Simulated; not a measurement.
Consider the isomerisation: `CCOC(F)(F)F` → `COC(F)C(F)F`.

Gas-phase electronic energies from the program, PBE0-D4/def2-TZVP geometries. CCSD(T)/CBS is the MP2 limit (def2-TZVPP, def2-QZVPP) plus CCSD(T) − MP2 in def2-TZVPP, frozen cores. DFT in def2-TZVPP. One conformer a species, not always the lowest.

```csv
level,ΔE (kcal/mol),difference from CCSD(T)/CBS
LDA (SPW92),22.8,2.3
B97M-V,22.8,2.3
r2SCAN0-D4,23.3,2.8
CAM-B3LYP-D4,20.3,-0.2
PBE,20.0,-0.5
BLYP,17.7,-2.8
MP2/def2-SVP,26.7,6.2
CCSD/def2-SVP,24.8,4.3
MP2/def2-QZVPP,21.6,1.1
MP2/CBS(def2),21.4,0.9
CCSD(T)/CBS,20.5,0
```

Largest T1 diagnostic among the species: 0.012.

Leaving LDA and LC-ωPBE aside and taking each functional with its dispersion term where it has one, the values, not all of them listed here, spread over 5.6 kcal/mol, from BLYP-D4 to r2SCAN0-D4. LDA lies +2.8 kcal/mol from PBE without D4. From r2SCAN to r2SCAN0 (25 % exact exchange), in def2-TZVPP and without D4, ΔE moves by +0.9 kcal/mol. At CCSD(T), def2-SVP lies +4.6 kcal/mol from the extrapolated value and def2-TZVPP +0.6 kcal/mol.

CCSD(T)/CBS has its own doubt, a few kJ/mol and more with outer-core shells, so smaller differences from it don't rank the levels.

Wall-clock times of runs on species here: CCSD(T)/def2-TZVPP single point (2 runs), 8.5 s to 5.7 min each. They ran on 2 to 8 threads of Arm Neoverse V2 (where recorded), plus one NVIDIA H100 GPU for one of the runs. Some shared hosts and GPUs; development build.
